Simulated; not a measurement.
Cost and result for the atomization energy of C2H5GeN, SMILES `[GeH3][CH]1C=N1` (9 atoms, 9 bonds).

```xyz
9

Ge    0.374   -1.227   -0.312
C    -0.595    0.343    0.324
C    -0.036    1.679    0.325
N    -0.800    1.535   -0.645
H    -0.534   -2.092   -1.202
H     1.595   -0.756   -1.119
H     0.842   -2.073    0.885
H    -1.445    0.154    0.980
H     0.600    2.438    0.763
```

The species carries charge 0 and has multiplicity 1. Correlated methods include outer-core shells of Ge, which these sets cover unevenly. Scalar relativity is left out up to krypton. The geometry is a stationary point of PBE0-D4/def2-TZVP. Program: an electronic-structure code. All runs use 2 threads of an Arm Neoverse V1 on a shared host. Times are those of one run each, without the atoms' runs, and a repeat can differ threefold. Electronic energies, without spin–orbit coupling; frozen cores. CCSD(T)/CBS adds CCSD(T) − MP2 in def2-TZVPP to the MP2 limit, and its time is that of the two runs behind it. T1 = 0.012; the RHF reference is unstable towards UHF. With those shells the extrapolation isn't a true limit. B3LYP takes the VWN-RPA correlation (the form of Gaussian; ORCA's B3LYP/G).

CCSD(T)/CBS is a level of theory with its own doubt, some kJ/mol a heavy atom from the limit and from the frozen cores, so smaller differences don't rank the functionals.

```json
{"level": "BLYP-D4/def2-TZVPP", "functions": "211", "wall time": "2.8 s"}
{"level": "PBE0-D4/def2-TZVPP", "functions": "211", "wall time": "3.9 s"}
{"level": "BHLYP-D4/def2-TZVPP", "functions": "211", "wall time": "4.3 s"}
{"level": "CAM-B3LYP-D4/def2-TZVPP", "functions": "211", "wall time": "4.7 s"}
{"level": "B3LYP-D4/def2-TZVPP (with forces)", "functions": "211", "wall time": "6 s"}
{"level": "r2SCAN-D4/def2-TZVPP (with forces)", "functions": "211", "wall time": "7 s"}
{"level": "B2PLYP/def2-TZVPP", "functions": "211", "wall time": "7.5 s"}
{"level": "PBE-QIDH/def2-TZVPP", "functions": "211", "wall time": "8 s"}
{"level": "CCSD(T)/def2-SVP", "functions": "99", "wall time": "8 s"}
{"level": "ωB97X-V/def2-TZVPP", "functions": "211", "wall time": "11 s"}
{"level": "MP2/def2-QZVPP", "functions": "410", "wall time": "34 s"}
{"level": "CCSD(T)/def2-TZVPP", "functions": "211", "wall time": "2.6 min"}
{"level": "CCSD(T)/CBS(def2)", "functions": "–", "wall time": "3.1 min"}
```

Question: What atomization energy does each give, and how far from CCSD(T)/CBS? (An estimate is asked.)

Answer: the program gave:
```json
{"level": "BLYP-D4/def2-TZVPP", "atomization (kJ/mol)": "3128.5", "difference from CCSD(T)/CBS": "6.7", "per bond": "0.7"}
{"level": "PBE0-D4/def2-TZVPP", "atomization (kJ/mol)": "3134.6", "difference from CCSD(T)/CBS": "12.8", "per bond": "1.4"}
{"level": "BHLYP-D4/def2-TZVPP", "atomization (kJ/mol)": "2999.9", "difference from CCSD(T)/CBS": "-121.9", "per bond": "-13.5"}
{"level": "CAM-B3LYP-D4/def2-TZVPP", "atomization (kJ/mol)": "3128.8", "difference from CCSD(T)/CBS": "7.0", "per bond": "0.8"}
{"level": "B3LYP-D4/def2-TZVPP (with forces)", "atomization (kJ/mol)": "3118.2", "difference from CCSD(T)/CBS": "-3.6", "per bond": "-0.4"}
{"level": "r2SCAN-D4/def2-TZVPP (with forces)", "atomization (kJ/mol)": "3124.1", "difference from CCSD(T)/CBS": "2.3", "per bond": "0.3"}
{"level": "B2PLYP/def2-TZVPP", "atomization (kJ/mol)": "3088.1", "difference from CCSD(T)/CBS": "-33.7", "per bond": "-3.7"}
{"level": "PBE-QIDH/def2-TZVPP", "atomization (kJ/mol)": "3100.6", "difference from CCSD(T)/CBS": "-21.2", "per bond": "-2.3"}
{"level": "CCSD(T)/def2-SVP", "atomization (kJ/mol)": "2947.8", "difference from CCSD(T)/CBS": "-174.0", "per bond": "-19.3"}
{"level": "ωB97X-V/def2-TZVPP", "atomization (kJ/mol)": "3143.0", "difference from CCSD(T)/CBS": "21.2", "per bond": "2.4"}
{"level": "MP2/def2-QZVPP", "atomization (kJ/mol)": "3135.0", "difference from CCSD(T)/CBS": "13.2", "per bond": "1.5"}
{"level": "CCSD(T)/def2-TZVPP", "atomization (kJ/mol)": "3042.2", "difference from CCSD(T)/CBS": "-79.6", "per bond": "-8.8"}
{"level": "CCSD(T)/CBS(def2)", "atomization (kJ/mol)": "3121.8", "difference from CCSD(T)/CBS": "0.0", "per bond": "0.0"}
```

In def2-TZVPP, CCSD(T) changes the Hartree–Fock value by +932.3 kJ/mol (the triples alone add +63.3 kJ/mol) and MP2 changes it by +978.3 kJ/mol; breaking electron pairs costs correlation energy, which Hartree–Fock lacks. At CCSD(T), def2-SVP lies −173.9 kJ/mol from the extrapolated value and def2-TZVPP −79.6 kJ/mol: correlation converges slowly with the basis, and small sets miss more of it in the bonded molecule than in its fragments. Leaving LDA and LC-ωPBE aside and taking each functional with its dispersion term where it has one, the values, not all of them listed here, spread over 213.5 kJ/mol, from BHLYP-D4 to PBE-D4. LDA lies +431.4 kJ/mol from PBE without D4, its usual overbinding.

For some Ge, Se and Sn compounds the MP2-based and the directly extrapolated limit differ by 10 to 25 kJ/mol.
